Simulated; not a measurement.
C2H5ClOSSi can be A, `CS[C@H]1O[Si@@H]1Cl`, or B, `OC[Si]1(Cl)CS1`.

Gas-phase electronic energies from the program, PBE0-D4/def2-TZVP geometries. CCSD(T)/CBS is the MP2 limit (def2-TZVPP, def2-QZVPP) plus CCSD(T) − MP2 in def2-TZVPP, frozen cores. Functionals use def2-TZVPP. B3LYP here is the variant with VWN-RPA as its local correlation; programs differ in this. One conformer a species, not always the lowest.

A:

Z-matrix (Å, degrees):
```
C
S 1 1.802
H 1 1.091 2 110.8
H 1 1.089 2 110.5 3 -122.5
H 1 1.090 2 107.0 3 118.7
C 2 1.753 1 100.4 3 61.2
Si 6 1.802 2 122.3 1 142.4
O 6 1.508 2 116.6 1 74.3
H 6 1.089 2 114.8 1 -56.2
Cl 7 2.028 6 121.8 2 154.1
H 7 1.470 6 125.0 2 -1.5
```

B:

Z-matrix (Å, degrees):
```
C
Si 1 1.875
O 1 1.410 2 110.3
H 1 1.094 2 109.7 3 -118.5
H 1 1.099 2 109.6 3 124.6
C 2 1.826 1 120.6 3 31.7
Cl 2 2.038 1 112.3 3 -177.8
S 2 2.080 1 115.1 3 -33.7
H 3 0.965 1 108.1 2 43.7
H 6 1.086 2 120.5 1 2.7
H 6 1.086 2 120.0 1 154.5
```

Which is lower in electronic energy at CCSD(T)/CBS, and by how much? (Estimate.)

The calculation gave: B, by 12.2 kcal/mol.

Give E(B) − E(A) in kcal/mol with B3LYP, HF/def2-TZVPP, CCSD(T)/def2-TZVPP, PBE-D4, B3LYP-D4, r2SCAN-D4, MP2/def2-TZVPP. (An estimate is asked.)

The calculation gave: B3LYP -10.5, HF/def2-TZVPP -11.0, CCSD(T)/def2-TZVPP -12.2, PBE-D4 -13.1, B3LYP-D4 -11.6, r2SCAN-D4 -12.3, MP2/def2-TZVPP -12.5. None reverses the order clearly.

Largest T1 diagnostic: 0.013.

The D4 term adds −1.1 kcal/mol with B3LYP and −0.6 kcal/mol with PBE0; it sums over pairs of atoms, weighted by their polarisabilities, and B3LYP, whose exchange is more repulsive, gets the larger term. From PBE to PBE0 (25 % exact exchange), in def2-TZVPP and without D4, E(B) − E(A) moves by −1.5 kcal/mol.

Wall times of runs on species here (11 atoms): PBE-D4/def2-TZVPP single point (2 runs), 3.5 to 29 s each; PBE0-D4/def2-TZVPP single point (2 runs), 5 to 31 s each; r2SCAN-D4/def2-TZVPP single point (2 runs), 7 to 39 s each; MP2/def2-QZVPP single point (2 runs), 33 s to 1.9 min each; PBE0-D4/def2-TZVP relaxation (2 runs), 53 s to 4.9 min each; CCSD(T)/def2-TZVPP single point (2 runs), 5.9 to 9.1 min each. They ran on 4 threads of Arm Neoverse V1 or Intel Xeon at 2.5 GHz. The hosts were shared, and the program was a development build.
